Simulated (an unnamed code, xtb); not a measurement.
# C2H6BF: 5 structures ranked

5 gas-phase structures of C2H6BF, found in a search over its isomers (lower ones may exist). Each was relaxed with GFN2-xTB; where two conformers were screened, the lower at r2SCAN-D4/def2-SVP is listed:

A. `CBCF`, a singlet
B. `CCBF`, a singlet
C. `B[C@H](C)F`, a singlet
D. `BCCF`, a singlet
E. `CB(C)F`, a singlet

Q: Make a reasoned guess at their ranking by r2SCAN-D4/def2-SVP single-point energy.

A: Calculated order at r2SCAN-D4/def2-SVP: E (0.0), B (16.1), A (62.2), D (73.0), C (74.7) kcal/mol.

Energies above the lowest of each column, in kcal/mol; the last columns are at PBE0-D3(BJ)/pcseg-1 geometries and were run for some of them only (a dash: not run or not comparable):

```tsv
structure	GFN2-xTB	HF/STO-3G	r2SCAN-D4/def2-SVP	PBE0-D3(BJ)/pcseg-1	CCSD(T)/def2-TZVP
E	0.0	0.0	0.0	0.0	0.0
B	0.1	12.1	16.1	15.4	14.7
A	37.7	57.5	62.2	–	–
D	35.7	66.0	73.0	–	–
C	37.4	67.5	74.7	–	–
```

Every level run on E puts it lowest or level with the lowest. Flexible structures stand in one conformer each, not always the lowest. Frequencies (PBE0-D3(BJ)/pcseg-1) were run for B, E alone.

Over these structures GFN2-xTB departs from r2SCAN-D4/def2-SVP by 12.0 kcal/mol on average once a common shift is removed. The r2SCAN-D4/def2-SVP energy: about 1.1 s on a shared host (unnamed code).

Hardware used for the timed runs behind this: 2 threads of Arm Neoverse V2. The machines were shared with other jobs. The unnamed code was a development build.
